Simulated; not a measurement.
Values are calculated unless marked as measured or tabulated.
All-electron atom: Th2+ in [Rn] 5f1 6d1 (the NIST ground configuration). Code: a radial shooting solver on a logarithmic mesh with Libxc functionals. Model: Dirac Kohn-Sham, PBEsol, spin-unpolarised, spherical densities, point nucleus; open shells are shared between the two j in proportion to 2j + 1.

Normalised radial functions P(r) = r R(r) (large component), r in bohr:

```
   r/bohr * 6d5/2, o 5f7/2 (the largest magnitude, 0.798, reaches the edge; | marks zero, & curves that meet)
  0.00193                             &
 0.002247                             &
 0.002616                             &
  0.00307                             &
 0.003574                             &
 0.004161                             &
 0.004883                             &
 0.005684                             &
 0.006617                             &
 0.007765                             &
  0.00904                             &
  0.01052                             &
  0.01235                             &
  0.01438                             &
  0.01674                             &
  0.01964                             &
  0.02287                             o*
  0.02662                             o*
  0.03124                             o*
  0.03637                             o *
  0.04234                             o *
  0.04968                             |o *
  0.05784                             |o *
  0.06733                             | o *
  0.07902                             | o *
  0.09199                             |  o *
   0.1071                             |   *o
   0.1257                             |  *  o
   0.1463                             |*      o
   0.1703                            *|         o
   0.1999                          *  |           o
   0.2327                        *    |            o
   0.2709                       *     |           o
   0.3179                       *     |          o
   0.3701                         *   |      o
   0.4308                             *  o
   0.5056                          o  |   *
   0.5886                   o         |       *
   0.6852             o               |         *
   0.8041        o                    |         *
   0.9361    o                        |      *
     1.09  o                          | *
    1.279  o                     *    |
    1.489   o              *          |
    1.733      o     *                |
    2.034        *o                   |
    2.368       *     o               |
    2.756       *        o            |
    3.235          *         o        |
    3.766              *        o     |
    4.384                  *      o   |
    5.144                      *    o |
    5.989                         *  o|
    6.972                           *o|
    8.182                            *o
    9.525                             &
```

6d5/2: eigenvalue -13.450 eV, 3 radial nodes at r = 0.162, 0.436, 1.15 bohr, <r> = 2.90 bohr, 90 % of the charge inside 4.32 bohr. 5f7/2: eigenvalue -13.328 eV, 1 radial node at r = 0.465 bohr, <r> = 1.68 bohr, 90 % of the charge inside 2.77 bohr.

The calculation behind this took 0.31 s of wall time on one thread (processor not recorded).
